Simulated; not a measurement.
`[AlH2][SiH2]S` + ethylmethylamine → `CC[N](C)[AlH2]` + `[SiH3]S` at 298.15 K and 1 bar (cleavage of the Al–Si bond).

Gas-phase electronic energies from the program, PBE0-D4/def2-TZVP geometries. CCSD(T)/CBS adds triple-zeta CCSD(T) − MP2 to the extrapolated MP2 energy (def2 sets, frozen cores). Each species was taken in one conformer, which may not be the lowest.

```json
{"species": "`[AlH2][SiH2]S`", "CCSD(T)/CBS energy (Eh)": "-931.87373", "H − E (kJ/mol)": "124.1", "S (J/(mol·K))": "341.0"}
{"species": "`CCNC`", "CCSD(T)/CBS energy (Eh)": "-174.26710", "H − E (kJ/mol)": "335.0", "S (J/(mol·K))": "303.0"}
{"species": "`CC[N](C)[AlH2]`", "CCSD(T)/CBS energy (Eh)": "-416.90182", "H − E (kJ/mol)": "349.0", "S (J/(mol·K))": "347.1"}
{"species": "`[SiH3]S`", "CCSD(T)/CBS energy (Eh)": "-689.27336", "H − E (kJ/mol)": "102.7", "S (J/(mol·K))": "272.7"}
```

H − E and S are ideal-gas, rigid-rotor, harmonic terms from PBE0-D4/def2-TZVP, for one conformer and one mirror image of each species. 1 Eh = 2625.50 kJ/mol, R = 8.31446 J/(mol·K).

Question: By hand: ΔE, ΔH, ΔS and ΔG.

Answer: ΔE = (-416.90182) + (-689.27336) − (-931.87373) − (-174.26710) = -0.03435 Eh = -90.2 kJ/mol. Δ(H − E) = 349.0 + 102.7 − 124.1 − 335.0 = -7.4, so ΔH = -97.6 kJ/mol. ΔS = 347.1 + 272.7 − 341.0 − 303.0 = -24.2 J/(mol·K). ΔG = -97.6 − 298.15 × (-24.2)/1000 = -90.4 kJ/mol.

Question: By hand: the equilibrium constant, and the temperature at which ΔG would vanish if ΔH and ΔS stayed fixed.

Answer: log₁₀ K = −ΔG/(RT ln 10) = 15.8. ΔG = 0 at ΔH/ΔS = 4033 K, far beyond where these terms or the molecules hold.

ΔH outweighs TΔS. A doubt of 5 kJ/mol in ΔE shifts log₁₀ K by 0.9 here. Other conformers and mirror images would add mixing entropy, several J/(mol·K) or more a flexible species. These are equilibria of isolated gas molecules and say nothing of rates. Largest T1 diagnostic: 0.012 (customary marks: 0.02 for closed shells, 0.045 for open ones).

Wall-clock times of runs on species here (6 to 15 atoms): PBE0-D4/def2-TZVP relaxation (4 runs), 7.5 to 36 s each; PBE0-D4/def2-TZVP vibrational analysis (4 runs), 28 s to 3 min each. They ran on 2 to 4 threads of Arm Neoverse V1 (where recorded). Some hosts were shared with other jobs. The program was a development build.
